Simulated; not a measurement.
Two members of one family (Series SnClX3), computed with an electronic-structure code in the gas phase; def2 core potentials for Sn, no spin–orbit coupling. The two geometries come from different levels. Binding counts from free atoms in the multiplicity of their measured ground term, without zero-point energy. A dash marks a value that wasn't run or was left out as unsound. The structures are stationary points that may keep the symmetry of their start. Remarks come from the PBE and PBE0 runs and from stability tests at other levels; not every state was tested. HOMO above LUMO (over both spins in singlets and doublets, within one spin in higher multiplets; at PBE or PBE0), or a gap under 0.15 eV within one spin, warns that the state may not be the lowest or that an electron is smeared out.

First: SnClF3 (singlet, charge 0, PBE-D4/def2-SVP geometry).

```xyz
5

Sn    0.035   -0.019    0.016
Cl   -1.851    1.009   -0.860
F     0.349    0.530    1.841
F     1.613    0.423   -1.007
F    -0.146   -1.943    0.008
```

```json
{"level": "PBE-D4/def2-SVP", "HOMO (eV)": "-8.78", "LUMO (eV)": "-4.69", "gap (eV)": "4.09", "vertical triplet (eV)": "–", "binding per atom (eV)": "3.41"}
{"level": "PBE-D4/def2-TZVP", "HOMO (eV)": "-9.06", "LUMO (eV)": "-4.96", "gap (eV)": "4.11", "vertical triplet (eV)": "4.48", "binding per atom (eV)": "3.47"}
{"level": "PBE0-D4/def2-SVP", "HOMO (eV)": "-10.43", "LUMO (eV)": "-3.87", "gap (eV)": "6.56", "vertical triplet (eV)": "–", "binding per atom (eV)": "3.17"}
{"level": "PBE0-D4/def2-TZVP", "HOMO (eV)": "-10.61", "LUMO (eV)": "-4.05", "gap (eV)": "6.56", "vertical triplet (eV)": "5.02", "binding per atom (eV)": "3.26"}
{"level": "ωB97X-V/def2-TZVP", "HOMO (eV)": "-13.08", "LUMO (eV)": "-1.81", "gap (eV)": "11.28", "vertical triplet (eV)": "–", "binding per atom (eV)": "3.36"}
```

Remarks: gap within one spin near zero at PBE or PBE0 (triplet).

Second: SnCl(OMe)3 (singlet, charge 0, PBE0-D4/def2-SVP geometry).

```xyz
17

Sn    0.012    0.003    0.016
Cl    0.248   -0.039    2.350
O     0.095    1.860   -0.602
C     1.135    2.716   -0.190
H     1.255    2.745    0.909
H     0.884    3.734   -0.527
H     2.108    2.440   -0.637
O    -1.717   -0.783   -0.466
C    -2.904   -0.356    0.158
H    -2.843   -0.389    1.261
H    -3.711   -1.037   -0.155
H    -3.191    0.670   -0.142
O     1.459   -1.038   -0.797
C     1.723   -2.354   -0.374
H     1.879   -2.429    0.719
H     2.649   -2.686   -0.868
H     0.917   -3.057   -0.656
```

Q: Estimate how these quantities change from the first to the second (second minus first).

A: 
```json
{"level": "PBE-D4/def2-SVP", "Δ HOMO (eV)": "2.35", "Δ LUMO (eV)": "1.84", "Δ gap (eV)": "-0.51", "Δ vertical triplet (eV)": "–", "Δ binding per atom (eV)": "0.48"}
{"level": "PBE-D4/def2-TZVP", "Δ HOMO (eV)": "2.44", "Δ LUMO (eV)": "1.89", "Δ gap (eV)": "-0.54", "Δ vertical triplet (eV)": "-0.86", "Δ binding per atom (eV)": "0.40"}
{"level": "PBE0-D4/def2-SVP", "Δ HOMO (eV)": "2.32", "Δ LUMO (eV)": "1.93", "Δ gap (eV)": "-0.38", "Δ vertical triplet (eV)": "–", "Δ binding per atom (eV)": "0.62"}
{"level": "PBE0-D4/def2-TZVP", "Δ HOMO (eV)": "2.37", "Δ LUMO (eV)": "1.94", "Δ gap (eV)": "-0.44", "Δ vertical triplet (eV)": "-0.61", "Δ binding per atom (eV)": "0.52"}
{"level": "ωB97X-V/def2-TZVP", "Δ HOMO (eV)": "2.36", "Δ LUMO (eV)": "1.88", "Δ gap (eV)": "-0.48", "Δ vertical triplet (eV)": "–", "Δ binding per atom (eV)": "0.44"}
```

Remarks: gap within one spin near zero at PBE or PBE0 (triplet).

Wall times: PBE-D4/def2-SVP single point (3 runs, 5 to 17 atoms), 1.2 to 6.5 s each on 2 to 4 threads; PBE-D4/def2-SVP relaxation (5 atoms), 4 s on 2 threads; PBE0-D4/def2-SVP single point (3 runs, 5 to 17 atoms), 1.9 to 11 s each on 2 to 4 threads; PBE-D4/def2-TZVP single point (5 runs, 5 to 17 atoms), 2.1 to 17 s each on 2 to 4 threads; wB97X-V/def2-TZVP single point (2 runs, 5 to 17 atoms), 7 to 33 s each on 2 to 4 threads; PBE0-D4/def2-TZVP single point (6 runs, 5 to 17 atoms), 3.5 s to 3.2 min each on 2 to 4 threads; PBE0-D4/def2-SVP relaxation (17 atoms), 1.8 min on 4 threads. They ran on AMD EPYC 7R13 or Intel Xeon at 2.5 GHz. Launch command of the longest: `dft run in.yaml --threads 4 --pin off --events-out ev --progress --plain --max-ram 4787MiB`. This isn't a like-for-like benchmark. The hosts were shared, and the program was a development build.
